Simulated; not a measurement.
Species: At18+. Configuration: [Kr] 4d10 4f14 5s2 5p5 (the NIST ground configuration). All-electron calculation, scalar-relativistic Kohn-Sham, r2SCAN, spin-polarised, spherical densities, finite nucleus; open shells are filled with parallel spins first (spin-orbit coupling, left out, can overturn this in heavy ions); meta-GGA in the generalised Kohn-Sham scheme; Fermi nuclear charge, rms radius 5.5391 fm. Program: a radial shooting solver on a logarithmic mesh with Libxc functionals.

Local quantities along the radius. ELF = 1/(1 + alpha^2) is the electron localisation function; alpha = (tau - tau_W)/tau_unif compares the Pauli kinetic energy density with that of the uniform gas (summed over spins). tau is taken from the large components.

r (bohr)    ELF    alpha
0.001523  0.999  0.02618
0.001983  0.999  0.03039
0.002603  0.999  0.03706
0.003417  0.998  0.04783
0.004449  0.996  0.06551
0.005839  0.990  0.09865
0.007604  0.974   0.1619
0.009981  0.917   0.3001
0.0131    0.735   0.5998
0.01706   0.453    1.099
0.02239   0.335    1.411
0.02916   0.471    1.061
0.03827   0.693   0.6653
0.05023   0.731   0.6070
0.06541   0.521   0.9584
0.08585   0.346    1.375
0.1127    0.572   0.8647
0.1467    0.712   0.6366
0.1926    0.438    1.133
0.2508    0.337    1.403
0.3292    0.675   0.6942
0.4321    0.662   0.7149
0.5626    0.397    1.233
0.7385    0.446    1.115
0.9694    0.658   0.7215
1.262     0.425    1.162
1.657     0.030    5.641
2.157     0.000    74.20

On this mesh the ELF has minima near r = 0.022, 0.086, 0.22, 0.64 bohr, which separate the shells, and maxima near 0.044 (0.74), 0.15 (0.71), 0.38 (0.72), 0.97 (0.66).

The run behind this took 0.34 s of wall time on one thread (processor not recorded).
